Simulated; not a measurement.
Species: Pa5+. Configuration: [Rn]. All-electron calculation, scalar-relativistic Kohn-Sham, r2SCAN, spin-unpolarised, spherical densities, finite nucleus; meta-GGA in the generalised Kohn-Sham scheme; Fermi nuclear charge, rms radius 5.6995 fm. Program: a radial shooting solver on a logarithmic mesh with Libxc functionals.

Normalised radial functions P(r) = r R(r), r in bohr:

```
   r/bohr * 4d, o 5p (the largest magnitude, 1.78, reaches the edge; | marks zero, & curves that meet)
 0.001139                             &
 0.001532                             &
 0.002043                             &
 0.002725                             &
 0.003664                             *o
 0.004886                             *o
 0.006569                             *o
 0.008762                             * o
  0.01178                             |* o
  0.01571                             |*  o
  0.02112                             | *  o
  0.02817                             |   * o
  0.03758                             |    o *
  0.05052                             |  o       *
  0.06738                           o |              *
   0.0906                      o      |                *
   0.1208                     o       |            *
   0.1625                           o |*
   0.2167              *              |       o
   0.2913  *                          |           o
   0.3885  *                          |  o
   0.5182            *   o            |
   0.6967        o             *      |
   0.9293            o              * |
    1.249                      o      *
    1.666                           o *
     2.24                             &
    2.988                             &
    4.018                             &
    5.358                             &
```

4d: eigenvalue -759.03 eV, 1 radial node at r = 0.167 bohr, <r> = 0.364 bohr, 90 % of the charge inside 0.538 bohr. 5p: eigenvalue -255.92 eV, 3 radial nodes at r = 0.0605, 0.173, 0.412 bohr, <r> = 0.766 bohr, 90 % of the charge inside 1.09 bohr.

The calculation behind this took 0.12 s of wall time on one thread (processor not recorded).
